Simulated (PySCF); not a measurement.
PySCF was given this input:
```python
from pyscf import gto, scf, dft

mol = gto.Mole()
mol.atom = '''
    C     0.52973863   -1.70013647   -0.36404580
    C    -0.87775011   -1.54351414   -0.38824634
    C    -1.30856073   -0.28529626   -0.12047485
    Se    0.09460885    0.88180436    0.20451478
    C     1.21718690   -0.56635604   -0.07704684
    H     1.01092001   -2.64397673   -0.55819727
    H    -1.54771727   -2.35925706   -0.60219080
    H    -2.32838464    0.05352367   -0.08677554
    H     2.28479299   -0.45982084   -0.00745600
'''
mol.basis = '3-21g'
mol.spin = 2
mol.verbose = 4
mol.build()

mf = dft.UKS(mol)
mf.xc = 'pbe'
mf.kernel()
mf.analyze()
```

Question: What number of basis functions does PBE/3-21G run with PySCF give?

Answer: 66

Question: What is the computed energy of the highest occupied spin-up orbital (PBE/3-21G)?

Answer: -1.63 eV

Question: Give the total energy at the level PBE/3-21G.

Answer: -2543.4311 Eh

These values belong to the triplet of selenophene (`mol.spin = 2`), an excited state: the molecule's ground state is a closed-shell singlet.
